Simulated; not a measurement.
# Match the barriers

Saddle point of C₂H₇NSi, singlet (C₂H₇NSi (CC(=N)[SiH3]) → C₂H₇NSi (C=C(N)[SiH3]); bonds formed: H1–N5; bonds broken: H1–C2), PBE0-D4/def2-TZVP structure:

H1  (-0.160, 1.711, -1.083)
C2  (1.064, 0.870, -0.718)
C3  (-0.117, 0.240, -0.199)
Si4  (-0.244, -1.402, 0.718)
N5  (-1.101, 1.061, -0.481)
H6  (1.401, 1.673, -0.060)
H7  (1.888, 0.283, -1.118)
H8  (0.318, -1.227, 2.082)
H9  (-1.652, -1.870, 0.819)
H10  (0.565, -2.393, -0.033)
H11  (-1.962, 1.053, 0.073)
(Å)

Computed with an electronic-structure code (basis: def2-TZVPP, with def2-QZVPP for the basis limit); correlated methods freeze the cores. Extrapolation: Hartree–Fock as exp(−7.88 √X), correlation as X^−2.97. Four methods, as single points on the PBE0-D4 structures, gave these electronic barriers from the start structure: 51.43, 60.89, 65.97, 80.98 kcal/mol.

Q: The methods were, in alphabetical order, CCSD(T), HF, r2SCAN-D4, SPW92. Which gave which? (Judge from chemistry; the calculation decides.)

A: Computed: SPW92 51.43; r2SCAN-D4 60.89; CCSD(T) 65.97; HF 80.98 kcal/mol. For comparison, CCSD(T) at an estimated basis limit (MP2 extrapolated from triple and quadruple zeta, plus CCSD(T) − MP2 in triple zeta) gives 65.33 kcal/mol.

No T1 diagnostic of these runs exceeds 0.017.

For scale, one of the runs: CCSD(T)/def2-TZVPP, 233 basis functions, launched by `dft run in.yaml --threads 4 --pin off --events-out ev --progress --plain --max-ram 9574MiB`. Hardware: 4 CPU threads of an Arm Neoverse V1, shared host. Wall time 83 s; peak host memory 4.1 GiB.
